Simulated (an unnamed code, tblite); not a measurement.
Removing and adding an electron: InMe2(PH2) (C2H8InP). The state is a singlet with charge 0. Geometry: PBE0-D4/def2-SVP. The unnamed code, gas phase; energy differences of separate SCF runs; the oxidised species was run as a doublet alone; the reduced species was run as a doublet alone.

Cartesian coordinates in Å:
```
In 0.010 -0.101 0.135
C -1.462 -0.736 -1.327
H -2.374 -0.128 -1.233
H -1.738 -1.785 -1.139
H -1.078 -0.651 -2.354
C 2.053 0.416 -0.377
H 2.625 0.733 0.505
H 2.058 1.229 -1.119
H 2.552 -0.455 -0.830
P -0.664 -0.119 2.569
H -0.035 1.135 2.847
H -1.947 0.462 2.323
```

In the def2 sets In takes a core potential; there is no spin–orbit coupling. The xTB rows come from tblite. HOMO above LUMO, or a gap near zero within one spin, warns that the state may not be the lowest or that an electron is smeared out.

| level | −HOMO (eV) | vertical IE (eV) | −LUMO (eV) | vertical EA (eV) | HOMO–LUMO gap (eV) | IE − EA (eV) | remarks |
| --- | --- | --- | --- | --- | --- | --- | --- |
| GFN1-xTB | 9.91 | 12.69 | 5.67 | 3.10 | 4.24 | 9.58 | – |
| GFN2-xTB | 9.68 | 12.26 | 6.39 | 3.94 | 3.29 | 8.32 | – |
| PBE-D4/def2-TZVPD | 5.61 | – | 1.89 | -0.08 | 3.73 | – | HOMO above zero (-1 doublet), gap within one spin near zero (-1 doublet) |
| PBE0-D4/def2-TZVPD | 6.60 | – | 1.17 | -0.16 | 5.44 | – | HOMO above zero (-1 doublet) |

Q: Estimate the rows for PBE-D4/def2-TZVP, r2SCAN-D4/def2-TZVP, r2SCAN-D4/def2-TZVPD, PBE0-D4/def2-TZVP.

A: 
```tsv
level	−HOMO (eV)	vertical IE (eV)	−LUMO (eV)	vertical EA (eV)	HOMO–LUMO gap (eV)	IE − EA (eV)	remarks
PBE-D4/def2-TZVP	5.59	8.30	1.86	–	3.73	–	gap within one spin near zero (+1 doublet)
r2SCAN-D4/def2-TZVP	5.79	8.31	1.63	–	4.16	–	–
r2SCAN-D4/def2-TZVPD	5.80	–	1.64	-0.13	4.16	–	HOMO above zero (-1 doublet)
PBE0-D4/def2-TZVP	6.59	8.42	1.15	–	5.44	–	–
```

   A HOMO above zero means that the electron is unbound at that level or that self-interaction error raises the level; the energy of removing that electron tells which. Raw xTB energy differences between charge states are shifted by several eV; the methods need an empirical correction for them. A negative affinity means that the extra electron isn't bound; its size then hangs on the basis.

Timing (inputs of 12 atoms): wall time on Intel Xeon at 2.5 GHz. For example: r2SCAN-D4/def2-TZVP single point in the unnamed code (2 runs), 6.5 to 12 s each on 4 threads; PBE-D4/def2-TZVPD single point in the unnamed code (2 runs), 4.7 to 21 s each on 4 threads; PBE0-D4/def2-TZVPD single point in the unnamed code (2 runs), 7 to 42 s each on 4 threads. The hosts were shared, and the unnamed code was a development build.
